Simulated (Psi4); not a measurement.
manganese atom (Mn), sextet. Base run: PBE0/6-31G** (Psi4).

Input for Psi4:
```
memory 2 GB

molecule {
0 6
Mn    0.00000000    0.00000000    0.00000000
}

set {
  basis 6-31g**
  reference uks
}

energy('pbe0')
print_variables()
```

The base run was repeated with changes; each row names its change, and settings that it needs were set with it.

| change | ΔE vs base (eV) | <S^2> | SCF cycles | outcome |
|---|---|---|---|---|
| base | 0.00 | 8.761 | 12 | converged |
| charge = 2; multiplicity = 6 | 22.40 | 8.750 | 8 | converged |
| charge = 1; multiplicity = 1 | 13.77 | 0.000 | 14 | converged |
| charge = 0; multiplicity = 10 | 53.91 | 24.751 | 8 | converged |
| charge = 0; multiplicity = 4 | 2.39 | 4.755 | 34 | converged |
| charge = -1; multiplicity = 1 | - | - | - | not converged |
| charge = 0; multiplicity = 8 | 2.11 | 15.750 | 8 | converged |
| charge = 1; multiplicity = 3 | 11.24 | 2.963 | 36 | converged |

Open shells are given as the SCF converged; they aren't shown to be the lowest states, and a large step between rows can be another state.

All states are at the same geometry, so the differences are vertical. Another spin state of an ion may lie lower. Anions depend strongly on diffuse functions, and one that lies above the neutral species isn't bound at this level. A row whose <S^2> is well above S(S+1) is a mixture of spin states.
